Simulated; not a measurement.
All-electron atom: the curium ion Cm74+ in [Ar] 3d4 (the NIST ground configuration). All-electron calculation, non-relativistic Kohn-Sham, TPSS, spin-polarised, spherical densities, point nucleus; open shells are filled with parallel spins first (spin-orbit coupling, left out, can overturn this in heavy ions); meta-GGA in the generalised Kohn-Sham scheme; relativity is left out, which matters for an element this heavy. Program: a radial shooting solver on a logarithmic mesh with Libxc functionals.

Radial electron density D(r) = 4 pi r^2 rho(r):

```
   r/bohr * D(r) (the largest magnitude, 164, reaches the edge; | marks zero)
 0.001005 | *
 0.001115 |  *
 0.001247 |  *
 0.001384 |   *
 0.001547 |    *
 0.001731 |     *
 0.001921 |      *
 0.002148 |       *
 0.002384 |         *
 0.002666 |          *
 0.002982 |             *
 0.003309 |               *
 0.003701 |                 *
 0.004107 |                    *
 0.004593 |                       *
 0.005138 |                          *
 0.005701 |                            *
 0.006377 |                               *
 0.007075 |                                  *
 0.007914 |                                     *
 0.008852 |                                       *
 0.009822 |                                        *
  0.01099 |                                         *
  0.01219 |                                         *
  0.01363 |                                        *
  0.01525 |                                       *
  0.01692 |                                      *
  0.01893 |                                      *
  0.02117 |                                     *
  0.02349 |                                      *
  0.02628 |                                        *
  0.02916 |                                           *
  0.03261 |                                               *
  0.03648 |                                                  *
  0.04047 |                                                     *
  0.04527 |                                                      *
  0.05023 |                                                     *
  0.05618 |                                                 *
  0.06284 |                                            *
  0.06973 |                                      *
  0.07799 |                                  *
  0.08654 |                               *
   0.0968 |                               *
   0.1083 |                                *
   0.1201 |                                  *
   0.1344 |                                 *
   0.1491 |                              *
   0.1668 |                         *
   0.1865 |                  *
    0.207 |           *
   0.2315 |      *
   0.2569 |  *
   0.2873 |*
   0.3214 *
   0.3566 *
   0.3989 *
   0.4426 *
    0.495 *
```

D(r) has 3 maxima, at r = 0.0118, 0.0453, 0.126 bohr, and minima at 0.0205, 0.0923 bohr, inside which lie 1.95, 11.26 electrons.

Run time: the calculation behind this needed 0.08 s of wall time on one thread (processor not recorded).
